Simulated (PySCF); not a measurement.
Sn(NH2)4.
Geometry (PBE0-D3(BJ)/def2-SVP, Å), atoms numbered from 1 in this order:
```
atom  x, y, z in Å
Sn1    0.0019   -0.0089    0.0002
N2     0.1133    0.2462    2.0186
H3     0.6442   -0.4919    2.4778
H4    -0.8024    0.2810    2.4621
N5     1.9601   -0.2397   -0.5116
H6     2.5515    0.4857   -0.1089
H7     2.1119   -0.2319   -1.5184
N8    -0.8971    1.5462   -0.9595
H9    -0.4896    2.4472   -0.7160
H10   -1.8944    1.6014   -0.7583
N11   -1.1702   -1.5821   -0.5492
H12   -1.3090   -1.6253   -1.5577
H13   -0.7895   -2.4800   -0.2570
```

The closed-shell ground state was solved at several levels (PySCF, density fitting, gas phase). Atoms past krypton carry effective core potentials; spin–orbit coupling is left out.

```
                             level  basis functions  total energy (Eh)  HOMO (eV)  LUMO (eV)  gap (eV)  dipole (D)
wB97X-D/pcSseg-1 (def2-TZVP on Sn)              158          -438.1321      -8.99       1.52     10.51        0.06
   PBE0/pcSseg-1 (def2-TZVP on Sn)              158          -437.8833      -7.06      -0.24      6.82        0.06
```

Q: What might wB97X-D/def2-SVPD (176 basis functions) give for the same quantities?

A: Total energy -437.9932 Eh, HOMO -9.19 eV, LUMO 1.04 eV, gap 10.23 eV, dipole 0.06 D.

Q: Over all these levels, which gives the widest orbital gap and which the narrowest?

A: wB97X-D/pcSseg-1 (def2-TZVP on Sn) (range-separated hybrid) has the widest, 10.51 eV, and PBE0/pcSseg-1 (def2-TZVP on Sn) (global hybrid, 25 % exact exchange) the narrowest, 6.82 eV. The two share the basis. From the narrowest to the widest the HOMO moves by -1.93 eV and the LUMO by +1.76 eV.

Q: How far do the dipole and the HOMO energy spread over the levels?

A: The dipole runs from 0.06 to 0.06 D (mean 0.06 D) and the HOMO from -9.19 to -7.06 eV.

wB97X-D is run here without its empirical dispersion term; that term would change no orbital, density or response property at a fixed geometry.

Wall time of the runs with 13 atoms in the input: wB97X-D/pcSseg-1 Sn:def2-TZVP NMR shielding, 19 s; PBE0/pcSseg-1 Sn:def2-TZVP NMR shielding, 19 s; TDDFT wB97X-D/def2-SVPD, 2.4 min. They ran on one thread of Arm Neoverse V2. This isn't a like-for-like benchmark. The hosts were shared with other jobs, which can slow a run.
